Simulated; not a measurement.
`C=[CH][AlH][CH2][SiH3]` and `[SiH3][CH2][AlH][Br]` differ in one atom or group.

PBE0-D4/def2-TZVP geometries, multiplicity 1. Each molecule was computed in one conformer, which needn't be the lowest.

Scalar relativity is left out up to krypton.

| property | `C=[CH][AlH][CH2][SiH3]` |
| --- | --- |
| HOMO–LUMO gap (B3LYP/def2-TZVPP) / eV | 5.93 |
| HOMO–LUMO gap (ωB97M-V/def2-TZVPP) / eV | 10.25 |
| LUMO energy (PBE0/def2-TZVPP) / eV | -1.51 |
| LUMO energy (B3LYP/def2-TZVPP) / eV | -1.71 |
| size of the dipole moment (PBE/def2-TZVPP) / D | 1.16 |
| size of the dipole moment (B3LYP/def2-TZVPP) / D | 1.13 |

**Question.** What does the change do to each property? (An estimate is asked.)

**Answer.** The program gave:
```tsv
property	`[SiH3][CH2][AlH][Br]`	shift
HOMO–LUMO gap (B3LYP/def2-TZVPP) / eV	6.22	0.29
HOMO–LUMO gap (ωB97M-V/def2-TZVPP) / eV	10.42	0.17
LUMO energy (PBE0/def2-TZVPP) / eV	-1.43	0.08
LUMO energy (B3LYP/def2-TZVPP) / eV	-1.62	0.09
size of the dipole moment (PBE/def2-TZVPP) / D	1.75	0.59
size of the dipole moment (B3LYP/def2-TZVPP) / D	1.83	0.70
```

With PBE0 the HOMO falls by 0.21 eV and the LUMO rises by 0.08 eV, so the gap widens by about 0.29 eV. PBE moves the HOMO by -0.22 eV and ωB97M-V by -0.18 eV. Dipoles are sizes alone; their direction can turn.

B3LYP here is the variant with VWN-RPA as its local correlation; programs differ in this.

Spin–orbit coupling is left out; it splits and shifts lone-pair levels of the heavy atoms by tenths of an eV.

Positive LUMOs are unbound, so they and the gaps depend on the basis.

Wall-clock times of runs on species here (10 to 14 atoms): PBE0-D4/def2-TZVPP single point (2 runs), 3.6 to 3.7 s each; wB97M-V/def2-TZVPP single point (2 runs), 14 s each; PBE0-D4/def2-TZVP relaxation (2 runs), 44 to 63 s each. They ran on 4 threads of Arm Neoverse V1 or Arm Neoverse V2. The hosts were shared, and the program was a development build.
